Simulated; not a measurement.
Q: Fm19+, configuration [Hg] 5f1. All-electron calculation, Dirac Kohn-Sham, BLYP, spin-unpolarised, spherical densities, finite nucleus; open shells fill j = l - 1/2 first; Fermi nuclear charge, rms radius 5.89 fm (estimated from 0.836 A^(1/3) + 0.57 fm). Program: a radial shooting solver on a logarithmic mesh with Libxc functionals.

Spin-orbit splittings of the eigenvalues, e(l+1/2) - e(l-1/2), with zeta = 2 splitting/(2l+1) and mean radii in bohr:

shell  occ.  splitting (eV)  zeta (eV)  <r> j=l-1/2  <r> j=l+1/2
2p        6            5847       3898      0.03950      0.05089
3p        6            1377      917.9       0.1208       0.1411
3d       10           264.5      105.8       0.1211       0.1269
4p        6           375.4      250.3       0.2755       0.3141
4d       10           66.82      26.73       0.3074       0.3184
4f       14           18.68      5.337       0.3003       0.3055
5p        6           103.1      68.75       0.5721       0.6431
5d       10           16.68      6.673       0.6833       0.7036
5f        1               ?          ?       0.7922       0.8017

Estimate the 5f splitting.

A: 3.721 eV (zeta = 1.063 eV).

Timing: the calculation behind this took 0.16 s on one thread (processor not recorded).
